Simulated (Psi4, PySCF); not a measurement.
Here is a job for Psi4.
```
memory 2 GB

molecule mol {
0 1
F    -1.255211   -0.590163   -1.107334
C    -0.817884    0.019610   -0.022939
F    -1.315279   -0.587090    1.037016
F    -1.240675    1.268630   -0.036572
Br    1.120223   -0.026859    0.031418
}

set {
  basis def2-svp
  reference rks
  scf_type pk
  puream true
  d_convergence 1e-8
  dft_radial_points 99
  dft_spherical_points 590
}

energy('pbe')
print_variables()
```

### Question
Write the same job for PySCF.

### Answer
One answer among several that fit: 
```python
from pyscf import gto, scf, dft

mol = gto.M(
    atom='''
F    -1.255211   -0.590163   -1.107334
C    -0.817884    0.019610   -0.022939
F    -1.315279   -0.587090    1.037016
F    -1.240675    1.268630   -0.036572
Br    1.120223   -0.026859    0.031418
''',
    basis='def2-svp',
    charge=0,
    spin=0,
    verbose=4,
)

mf = dft.RKS(mol)
mf.xc = 'pbe'
mf.grids.atom_grid = (99, 590)
mf.grids.prune = None
mf.kernel()
```

Both were run: Psi4 gave -2910.512466 Eh and PySCF -2910.512466 Eh, 0.001 mEh apart.
